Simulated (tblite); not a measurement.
Parent: `[CH3:1][SiH2:2][CH2:3]/[CH:4]=[CH:5]\[CH2:6][C:7]#[N:8]` with C1–Si2–C3–C4 180°, Si2–C3–C4–C5 90°, C4–C5–C6–C7 -103°, C6H11NSi.

Structures optimised with GFN2-xTB, isolated species. One conformer each, not checked by frequencies here.

| coordinate of the parent | value |
| --- | --- |
| C1–Si2 | 1.899 Å |
| Si2–C3 | 1.921 Å |
| C3–C4 | 1.484 Å |
| C4=C5 | 1.326 Å |
| C5–C6 | 1.506 Å |
| C6–C7 | 1.442 Å |
| C7≡N8 | 1.143 Å |
| C1–Si2–C3 | 107.8° |
| Si2–C3–C4 | 110.7° |
| C3–C4–C5 | 127.2° |
| C4–C5–C6 | 125.5° |
| C5–C6–C7 | 109.3° |
| C6–C7–N8 | 178.9° |

Q: How does the shared frame change in `[N:1]#[C:2][CH2:3]/[CH:4]=[CH:5]\[CH2:6][SiH2:7][SiH3:8]` with C2–C3–C4–C5 -85°, C4–C5–C6–Si7 -91°, C5–C6–Si7–Si8 -55°, C5H11NSi2? Atoms pair as Si2 = Si7, C3 = C6, C4 = C5, C5 = C4, C6 = C3, C7 = C2, N8 = N1 (parent first).

A: 
| parent | relative | value in the relative | change |
| --- | --- | --- | --- |
| Si2–C3 | Si7–C6 | 1.922 Å | +0.001 |
| C3–C4 | C6–C5 | 1.485 Å | +0.001 |
| C4=C5 | C5=C4 | 1.326 Å | 0.000 |
| C5–C6 | C4–C3 | 1.509 Å | +0.003 |
| C6–C7 | C3–C2 | 1.443 Å | +0.001 |
| C7≡N8 | C2≡N1 | 1.143 Å | 0.000 |
| Si2–C3–C4 | Si7–C6–C5 | 110.6° | -0.1 |
| C3–C4–C5 | C6–C5–C4 | 126.2° | -1.0 |
| C4–C5–C6 | C5–C4–C3 | 124.4° | -1.1 |
| C5–C6–C7 | C4–C3–C2 | 109.4° | +0.1 |
| C6–C7–N8 | C3–C2–N1 | 178.4° | -0.5 |

No shared bond changes by more than 0.004 Å. Bonds of the relative outside the shared frame: Si7–Si8 2.311 Å. Point group C1 → C1.

Q: How does the shared frame change in `[CH3:1][SiH2:2][CH2:3][CH2:4][CH2:5][CH2:6][C:7]#[N:8]` with C1–Si2–C3–C4 180°, Si2–C3–C4–C5 -179°, C3–C4–C5–C6 -179°, C4–C5–C6–C7 -64°, C6H13NSi? Atoms pair as C1 = C1, Si2 = Si2, C3 = C3, C4 = C4, C5 = C5, C6 = C6, C7 = C7, N8 = N8 (parent first).

A: 
```csv
parent,relative,value in the relative,change
C1–Si2,C1–Si2,1.898 Å,-0.001
Si2–C3,Si2–C3,1.905 Å,-0.016
C3–C4,C3–C4,1.524 Å,+0.040
C4=C5,C4–C5,1.528 Å,+0.202
C5–C6,C5–C6,1.535 Å,+0.029
C6–C7,C6–C7,1.440 Å,-0.002
C7≡N8,C7≡N8,1.143 Å,0.000
C1–Si2–C3,C1–Si2–C3,108.8°,+1.0
Si2–C3–C4,Si2–C3–C4,112.8°,+2.1
C3–C4–C5,C3–C4–C5,111.9°,-15.3
C4–C5–C6,C4–C5–C6,112.0°,-13.5
C5–C6–C7,C5–C6–C7,111.2°,+1.9
C6–C7–N8,C6–C7–N8,179.4°,+0.5
```

Of the parent's bonds, C4–C5 changes most (+0.202 Å). Point group C1 → C1.

Q: How does the shared frame change in `[CH3:1][SiH2:2][CH2:3][SiH2:4]/[CH:5]=[CH:6]\[CH2:7][C:8]#[N:9]` with C1–Si2–C3–Si4 174°, Si2–C3–Si4–C5 180°, C3–Si4–C5–C6 -72°, C5–C6–C7–C8 95°, C6H13NSi2? Atoms pair as C1 = C3, Si2 = Si4, C3 = C5, C4 = C6, C5 = C7, C6 = C8 (parent first).

A: 
| parent | relative | value in the relative | change |
| --- | --- | --- | --- |
| C1–Si2 | C3–Si4 | 1.896 Å | -0.003 |
| Si2–C3 | Si4–C5 | 1.890 Å | -0.031 |
| C3–C4 | C5=C6 | 1.326 Å | -0.158 |
| C4=C5 | C6–C7 | 1.506 Å | +0.180 |
| C5–C6 | C7–C8 | 1.442 Å | -0.064 |
| C1–Si2–C3 | C3–Si4–C5 | 109.4° | +1.6 |
| Si2–C3–C4 | Si4–C5–C6 | 127.0° | +16.3 |
| C3–C4–C5 | C5–C6–C7 | 124.1° | -3.1 |
| C4–C5–C6 | C6–C7–C8 | 109.2° | -16.3 |

Of the parent's bonds, C4–C5 changes most (+0.180 Å). Bonds of the relative outside the shared frame: C1–Si2 1.898, Si2–C3 1.902, C8≡N9 1.143 Å. Point group C1 → C1.

Q: How does the shared frame change in `[CH3:1][SiH2:2][CH2:3]/[C:4]([Cl:5])=[CH:6]/[CH2:7][C:8]#[N:9]` with C1–Si2–C3–C4 -176°, Si2–C3–C4–Cl5 -71°, C4–C6–C7–C8 -106°, C6H10ClNSi? Atoms pair as C1 = C1, Si2 = Si2, C3 = C3, C4 = C4, C5 = C6, C6 = C7, C7 = C8, N8 = N9 (parent first).

A: 
| parent | relative | value in the relative | change |
| --- | --- | --- | --- |
| C1–Si2 | C1–Si2 | 1.896 Å | -0.003 |
| Si2–C3 | Si2–C3 | 1.922 Å | +0.001 |
| C3–C4 | C3–C4 | 1.480 Å | -0.004 |
| C4=C5 | C4=C6 | 1.327 Å | +0.001 |
| C5–C6 | C6–C7 | 1.502 Å | -0.004 |
| C6–C7 | C7–C8 | 1.444 Å | +0.002 |
| C7≡N8 | C8≡N9 | 1.143 Å | 0.000 |
| C1–Si2–C3 | C1–Si2–C3 | 107.5° | -0.3 |
| Si2–C3–C4 | Si2–C3–C4 | 111.5° | +0.8 |
| C3–C4–C5 | C3–C4–C6 | 125.7° | -1.5 |
| C4–C5–C6 | C4–C6–C7 | 125.7° | +0.2 |
| C5–C6–C7 | C6–C7–C8 | 109.3° | 0.0 |
| C6–C7–N8 | C7–C8–N9 | 178.6° | -0.3 |

Of the parent's bonds, C1–Si2, C3–C4 and C5–C6 change most and about equally (-0.004 to -0.003 Å). Bonds of the relative outside the shared frame: C4–Cl5 1.739 Å. Point group C1 → C1.

All values are computed, not measured.

Cost: 5 timed runs behind this (GFN2-xTB geometry optimisation; inputs of 19 to 22 atoms) took 0.68 to 1.1 s of wall time each (median 0.8 s), on one thread of AMD EPYC 9B45 or Arm Neoverse V2. The hosts were shared with other jobs, which can slow a run.
